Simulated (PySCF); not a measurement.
# Computed properties of B(Cl)(Me)(NMe2) (C3H9BClN), SMILES CB(Cl)N(C)C

C3H9BClN, SMILES CB(Cl)N(C)C. Coordinates come from a B3LYP-D3(BJ)/def2-SVP optimisation. One conformer was computed; it need not be the lowest. All values are computed for the isolated molecule unless a solvent is named; none is compared with measurement here.

**Structure.** The optimised structure has Cs symmetry. All 39 harmonic modes at B3LYP-D3(BJ)/def2-SVP (PySCF) are real, so it is a minimum. With heavy atoms numbered as in [B:1]([Cl:2])([CH3:3])[N:7]([CH3:8])[CH3:9], the shortest bond between them is B1–N7 at 1.403 Å and the longest B1–Cl2 at 1.804 Å.

**Vibrations.** The strongest infrared lines (harmonic, unscaled, degenerate partners summed) lie at 1554 cm⁻¹ (172 km/mol, H 41 %, N 36 %, B 22 %), 1053 cm⁻¹ (125 km/mol, B 61 %, H 23 %, C 13 %), 3003 cm⁻¹ (100 km/mol, H 96 %). The softest mode is at 62 cm⁻¹ and the zero-point energy is 78.5 kcal/mol.

**Electronic structure.** r2SCAN/def2-TZVP (PySCF) places the frontier levels at -6.20 and -0.10 eV, a gap of 6.10 eV, and gives a dipole moment of 2.71 D and a mean polarisability of 73.0 bohr³. PBE/def2-TZVP (PySCF) at the same geometry gives -5.97 and -0.44 eV, so its gap is 0.57 eV narrower. An orbital gap is neither the optical nor the fundamental gap.

**Excitations.** TDDFT-B3LYP/def2-SVPD (PySCF) has S1 at 6.21 eV (200 nm, f = 0.020, weak); the most intense of the 10 singlets computed lies at 6.82 eV (f = 0.31). T1 (TDA) is at 5.39 eV. TDDFT-PBE/def2-SVPD (PySCF) puts S1 at 5.72 eV. No vertical singlet excitation falls in the visible range (under 3.1 eV).

**NMR.** GIAO shifts at HF/pcSseg-1 (PySCF) (non-relativistic, atoms alike by connectivity averaged): ¹³C from 8.1 to 38.5 ppm against TMS; ¹H from 1.0 to 3.0 ppm against TMS; ¹¹B at 30.8 ppm against BF3. Without spin–orbit terms, shifts of atoms bonded to Cl or Br come out too high.
